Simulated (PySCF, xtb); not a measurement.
One start, two levels: [BH2]+ (intended: bonds B1–H2, B1–H3), bond B1-H3 stretched by 0.5 A.

```xyz
3

B      0.0125    -0.1215     0.1127
H      0.0837    -0.9767     0.9162
H     -0.0963     1.0984    -1.0290
```
Charge +1, spin multiplicity 1.

With GFN2-xTB in xtb 6.7.1 the first stationary point (minimum) lies 26.1 kcal/mol below the start; the intended bonds are there; point group D∞h.

### Question
What does PBE-D3(BJ)/def2-SVP, restricted, density fitting as run in PySCF 2.14.0 give from the same start?

### Answer
The same connectivity: the first stationary point (minimum) lies 32.8 kcal/mol below the start; the intended bonds are there; point group D∞h.
Distances (Å): B1–H2 1.204, B1–H3 1.204; angles (°): H2–B1–H3 180.0.  Bonds are judged by distance (1.2 times the sum of covalent radii, 1.32 for bridging hydrogen, 1.5 where pieces are held stiffly; atoms across a flat four-ring of two O, N, S or halogen bridges, and doubly bridged s-block atoms, are not joined).
